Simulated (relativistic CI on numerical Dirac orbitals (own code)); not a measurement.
Computed by Dirac-Coulomb-Breit CI, separate exchange-only KLI orbitals for each configuration, QED by a radiative potential, unscaled Slater integrals (own radial code, finite nucleus).

The strongest absorption lines from the ground level of an ion, among the configurations computed and to levels below about 9310 eV (vacuum wavelength in Å, gf): 1.3393 (0.034), 1.3568 (0.031), 1.5307 (0.068), 1.5714 (0.071), 2.0842 (0.19), 2.2417 (0.27), 9.9566 (0.79), 55.138 (0.063).

(1) Which ion is it?
A. Db94+
B. Cf87+
C. Pa82+
D. Pa80+

Results:

(1) D. Pa80+ has 11 electrons and the ground level 3s ²S1/2; the strongest line goes to 3p ²P°3/2. The pattern of lines fixes the number of electrons, and along that sequence the line energies rise steadily with the charge (about as its square where n changes within one kind of shell, about linearly where n is kept but much faster in heavy ions where fine structure, which grows about as Z⁴, sets the gap, and irregularly where shells cross), which fixes Z. Configurations outside the model, such as inner-shell arrays, can give stronger lines. At this charge energies of transitions that change n are usually good to better than 1 %, and those within a shell (Δn = 0) to a few per cent.

Timing: the calculation behind this needed 0.82 s (wall time) on one thread (processor not recorded).
